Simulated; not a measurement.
Abridged output of a molecular run:

```
Functional definition: HF
1702 factors; integrals over basis functions are off by at most 9.7e-4 eV
mean field evaluation 1: about -16459.1674 eV, gradient 4.4e1 eV
mean field evaluation 2: about -16459.4378 eV, gradient 4.4e1 eV
mean field evaluation 4: about -16463.8793 eV, gradient 4.2e0 eV
mean field evaluation 8: about -16463.9620 eV, gradient 4.0e-1 eV
mean field evaluation 16: about -16463.9632 eV, gradient 2.2e-6 eV
mean field -16463.96324408 eV, -605.0394895448 hartree, gradient 2.2e-6 eV, S^2 0.000000; 0 other end points of the search recorded, 0 dependent functions left out
10 core orbitals not correlated: weight in the atoms' cores, before any rotation towards them, 1.000 or more for the frozen orbitals, at most 0.000 for the correlated occupied ones
reference -16463.96324408 eV, -605.0394895448 hartree; 18, 18 occupied and 253, 253 virtual orbitals, 1702 factors
second order -30.19254569 eV of doubles, -0.00000000 eV of singles
cycle   1  -30.46948486 eV  change   -2.8e-1 eV  update   1.2e-1
cycle   2  -31.15774209 eV  change   -6.9e-1 eV  update   3.5e-2
cycle   3  -31.32169112 eV  change   -1.6e-1 eV  update   1.8e-2
cycle   4  -31.30845691 eV  change    1.3e-2 eV  update   4.1e-3
cycle   5  -31.30578102 eV  change    2.7e-3 eV  update   1.6e-3
cycle   6  -31.30671559 eV  change   -9.3e-4 eV  update   4.8e-4
cycle   7  -31.30655273 eV  change    1.6e-4 eV  update   1.4e-4
cycle   8  -31.30647752 eV  change    7.5e-5 eV  update   5.2e-5
cycle   9  -31.30649076 eV  change   -1.3e-5 eV  update   2.0e-5
perturbative correction -1.16812144 eV, -0.0429276711 hartree
Total energy: -16496.43785628 eV, -606.2329095309 hartree
```

Its atoms:

Cartesian coordinates in Å:
```
C -1.407 -1.092 0.062
Si -0.474 0.207 -0.902
C 0.755 1.115 0.162
C 1.753 0.522 0.786
F 2.649 1.107 1.550
F 2.012 -0.768 0.740
H -2.124 -1.608 -0.581
H -1.955 -0.642 0.893
H -0.719 -1.836 0.470
H 0.226 -0.426 -2.052
H -1.408 1.235 -1.436
H 0.692 2.187 0.307
```

Q: Which basis set was used?
A. def2-SVP
B. def2-TZVPPD
C. def2-TZVPP
D. def2-SVPD

A: C. It gives 281 functions.

Q: Write the keys of the input that set method, charge and spin (a neutral closed shell needs none for the last two).

A: 
```yaml
correlation: {method: ccsd_t}
```

Wall-clock time of a run on this molecule (12 atoms): CCSD(T)/def2-TZVPP single point, 9.4 min. It ran on 4 threads of Arm Neoverse N1. The host was shared, and the program was a development build.
